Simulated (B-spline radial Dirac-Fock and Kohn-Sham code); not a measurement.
**Magnetic form factor of the 6d shell of Bk**

System: neutral berkelium in the configuration [Rn] 5f7 6d2 7s2 (not the ground configuration).

The run's input, task.json:

```json
{"items": [{
  "Z": 97,
  "q": 0,
  "cfg": [[1, 0, 2], [2, 0, 2], [2, 1, 6], [3, 0, 2], [3, 1, 6], [3, 2, 10], [4, 0, 2], [4, 1, 6], [4, 2, 10], [4, 3, 14], [5, 0, 2], [5, 1, 6], [5, 2, 10], [5, 3, 7], [6, 0, 2], [6, 1, 6], [6, 2, 2], [7, 0, 2]],
  "A": 247,
  "rrms": 5.8153,
  "do": ["scatter"],
  "s": [0.0, 0.05, 0.1, 0.15, 0.2, 0.25, 0.3, 0.35, 0.4, 0.45, 0.5, 0.6, 0.7, 0.8, 0.9, 1.0, 1.1, 1.2, 1.4, 1.6, 1.8, 2.0, 2.5, 3.0, 3.5, 4.0, 5.0, 6.0],
  "pz": [0, 0.1, 0.2, 0.3, 0.4, 0.5, 0.6, 0.8, 1.0, 1.2, 1.4, 1.6, 1.8, 2.0, 2.5, 3.0, 4.0, 5.0, 7.0, 10.0, 15.0, 20.0, 30.0, 40.0, 60.0, 100.0],
  "hv_scatter": [1000, 8047.8, 10000, 17479.3, 30000, 50000, 100000, 1000000]
}]}
```

Command: `python xray_run.py task.json out`

Calculated with a B-spline atomic structure program, using configuration-average Dirac-Fock orbitals. ⟨j_K⟩ is the integral of the 6d radial density with the spherical Bessel function j_K(4πsr), s = sin θ/λ.

```
s (Å⁻¹)     ⟨j0⟩     ⟨j2⟩     ⟨j4⟩
      0   1.0000   0.0000   0.0000
   0.05   0.8430   0.0602   0.0019
    0.1   0.5145   0.1645   0.0197
   0.15   0.2276   0.2152   0.0548
    0.2   0.0575   0.2015   0.0881
   0.25  -0.0162   0.1546   0.1060
    0.3  -0.0340   0.1020   0.1072
   0.35  -0.0266   0.0578   0.0966
    0.4  -0.0119   0.0265   0.0798
   0.45   0.0017   0.0072   0.0612
    0.5   0.0110  -0.0026   0.0438
    0.6   0.0167  -0.0054   0.0174
    0.7   0.0124   0.0002   0.0034
    0.8   0.0058   0.0056  -0.0015
    0.9   0.0008   0.0081  -0.0013
      1  -0.0016   0.0079   0.0008
    1.1  -0.0020   0.0062   0.0029
    1.2  -0.0012   0.0041   0.0044
    1.4   0.0012   0.0006   0.0048
    1.6   0.0025  -0.0006   0.0032
```

Radial moments of the shell: ⟨r²⟩ = 9.389, ⟨r⁴⟩ = 171.1, ⟨r⁶⟩ = 5595 in powers of bohr.
